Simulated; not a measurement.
Input (RI-MP2/def2-QZVPPD):
A basis named .json is the Basis Set Exchange file of that set.

Input:
```yaml
crystal:
  periodic: [false, false, false]
  atoms:
    - {symbol: Pb, position_ang: [-0.00000000, -0.00000000, -1.05929191]}
    - {symbol: I, position_ang: [0.00000000, 0.00000000, 1.63890446]}
basis:
  gaussian:
    orbitals: def2-QZVPPD.json
    fitting: {mean_field: def2-universal-jkfit, correlation: def2-QZVPPD-RIFIT.json}
total_charge: 1
magnetization: {spin_polarized: true, initial_magnetization: 2}
correlation: {method: mp2, electrons: outside_noble_gas}
```

End of the output:

```
573 factors; integrals over basis functions are off by at most 9.0e-1 eV
mean field: 0.55 GiB planned
mean field evaluation 1: about -13283.7790 eV, gradient 1.5e1 eV
mean field evaluation 2: about -13284.9913 eV, gradient 1.1e1 eV
mean field evaluation 4: about -13285.4446 eV, gradient 9.7e-1 eV
mean field evaluation 8: about -13285.4589 eV, gradient 1.2e-6 eV
mean field evaluation 16: about -13285.8488 eV, gradient 1.6e-1 eV
mean field evaluation 32: about -13285.4246 eV, gradient 1.5e0 eV
mean field evaluation 64: about -13285.4246 eV, gradient 1.5e0 eV
mean field evaluation 96: about -13285.4589 eV, gradient 7.4e-4 eV
mean field -13285.84905057 eV, -488.2459471365 hartree, gradient 8.4e-6 eV, S^2 2.021083; 16 other end points of the search recorded, 0 dependent functions left out
18 core orbitals not correlated
reference -13285.84905057 eV, -488.2459471365 hartree; 6, 4 occupied and 155, 157 virtual orbitals, 573 factors
second order -4.70687730 eV of doubles, -0.00000000 eV of singles
Total energy: -13290.55592787 eV, -488.4189216868 hartree
```

This state (charge 1, triplet) is run at the relaxed geometry of the species with charge 1 and multiplicity 1, and is a spin state other than that species' own.
